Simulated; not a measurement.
Program: an electronic-structure code. Geometries: PBE0-D4/def2-TZVP. ΔE: electronic, gas phase. CCSD(T)/CBS adds triple-zeta CCSD(T) − MP2 to the extrapolated MP2 energy (def2 sets, frozen cores). This one scheme is used for every species. Functionals use def2-TZVPP. B3LYP here is the variant with VWN-RPA as its local correlation; programs differ in this. Each species was taken in one conformer, which may not be the lowest.

Reaction (hydrogenolysis of a C–Si bond): `F[SiH](F)/C=C\[SiH3]` + H₂ → `C=C[SiH](F)F` + SiH₄

`F[SiH](F)/C=C\[SiH3]`:

Z-matrix (Å, degrees):
```
Si
F 1 1.589
C 1 1.850 2 111.1
F 1 1.590 2 106.9 3 116.2
H 1 1.475 2 107.8 3 -128.1
C 3 1.338 1 126.3 2 -64.1
H 3 1.092 1 115.4 2 116.4
Si 6 1.868 3 125.8 1 0.8
H 6 1.091 3 117.7 1 -179.6
H 8 1.486 6 109.2 3 -5.1
H 8 1.486 6 109.7 3 -125.3
H 8 1.486 6 110.1 3 115.3
```

H₂:

Cartesian coordinates in Å:
```
H 0.082 -0.353 0.089
H -0.082 0.353 -0.089
```

`C=C[SiH](F)F`:

```xyz
9

C     0.485   -0.089   -1.457
C    -0.428    0.265   -0.556
Si   -0.214   -0.067    1.239
F     1.229   -0.692    1.471
F    -0.286    1.291    2.061
H     1.408   -0.583   -1.170
H     0.352    0.101   -2.518
H    -1.337    0.757   -0.898
H    -1.210   -0.982    1.828
```

SiH₄:

```xyz
5

Si    0.000    0.000    0.000
H    -1.272   -0.713    0.279
H     0.305    0.925    1.121
H    -0.132    0.775   -1.259
H     1.100   -0.987   -0.140
```

(1) Is it downhill or uphill in electronic energy at CCSD(T)/CBS, and by how much? (Best estimate.)

(2) What do these levels give: PBE0-D4, B3LYP-D4, ωB97M-V, B2PLYP, r2SCAN, CCSD(T)/def2-TZVPP? (Estimate.)

Largest T1 diagnostic among the species: 0.012.

Results:

(1) The calculation gave: Downhill: ΔE = -31.0 kJ/mol.

(2) The calculation gave: PBE0-D4 -30.2, B3LYP-D4 -31.0, ωB97M-V -32.2, B2PLYP -39.1, r2SCAN -30.9, CCSD(T)/def2-TZVPP -34.5 kJ/mol.

In def2-TZVPP, CCSD(T) changes the Hartree–Fock value by +26.8 kJ/mol (the triples alone add +5.5 kJ/mol) and MP2 changes it by +32.7 kJ/mol. The D4 term adds +13.7 kJ/mol with B3LYP and +7.6 kJ/mol with PBE0; it sums over pairs of atoms, weighted by their polarisabilities, and B3LYP, whose exchange is more repulsive, gets the larger term. From PBE to PBE0 (25 % exact exchange), in def2-TZVPP and without D4, ΔE moves by −4.0 kJ/mol.

Wall-clock times of runs on species here (2 to 12 atoms): PBE0-D4/def2-TZVPP single point (4 runs), 0.05 to 4.4 s each on 2 threads, plus one NVIDIA H100 GPU for one of the runs; B97M-V/def2-TZVPP single point (3 runs), 0.15 to 14 s each on 2 threads; wB97M-V/def2-TZVPP single point (4 runs), 0.15 to 19 s each on 2 threads, plus one NVIDIA H100 GPU for one of the runs; PBE0-D4/def2-TZVP relaxation (4 runs), 0.15 to 66 s each on 2 threads, plus one NVIDIA H100 GPU for one of the runs. The processor was AMD EPYC 7R13 (where recorded). Some hosts and some GPUs were shared, so the times are rough. The program was a development build.
